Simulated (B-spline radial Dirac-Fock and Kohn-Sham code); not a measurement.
Two-hole binding energies of Ra¹⁶⁺

System: Ra¹⁶⁺, 1s2 2s2 2p6 3s2 3p6 3d10 4s2 4p6 4d10 4f14 5s2 5p6 5d4.

These are calculated numbers from an atomic code on a B-spline grid; the model is Dirac-Fock energy differences between relaxed states, corrected for Breit and QED terms. U is the two-hole binding energy less the two single-hole energies, the effective repulsion of the holes after relaxation. Each two-hole energy is an average over J within one jj subconfiguration.

```
          holes  E(a) (eV)  E(b) (eV)  E(ab) (eV)  U (eV)
   1s⁻¹ 2p3/2⁻¹   104239.8    15773.5    120451.9   438.6
   1s⁻¹ 3p3/2⁻¹   104239.8     4114.8    108507.4   152.7
   1s⁻¹ 3d5/2⁻¹   104239.8     3431.5    107811.9   140.5
        2p1/2⁻²    18813.4    18813.4           ?       ?
   2p1/2⁻¹ 3s⁻¹    18813.4     5152.8     24103.3   137.1
   2s⁻¹ 3d5/2⁻¹    19567.5     3431.5     23136.5   137.5
2p3/2⁻¹ 3d3/2⁻¹    15773.5     3574.4     19493.7   145.8
2p3/2⁻¹ 3d5/2⁻¹    15773.5     3431.5     19340.9   135.8
3p1/2⁻¹ 3p3/2⁻¹     4813.9     4114.8      9025.8    97.1
3d3/2⁻¹ 3d5/2⁻¹     3574.4     3431.5      7116.7   110.7
        4d5/2⁻²      923.0      923.0      1894.1    48.1
        4f7/2⁻²      594.4      594.4      1237.7    48.9
5p1/2⁻¹ 5p3/2⁻¹      489.5      445.4       962.9    28.1
        5p3/2⁻²      445.4      445.4       918.4    27.7
```

Problem. Give the missing two-hole energy and U.

Solution. E(ab) = 38032.5 eV and U = 405.7 eV.
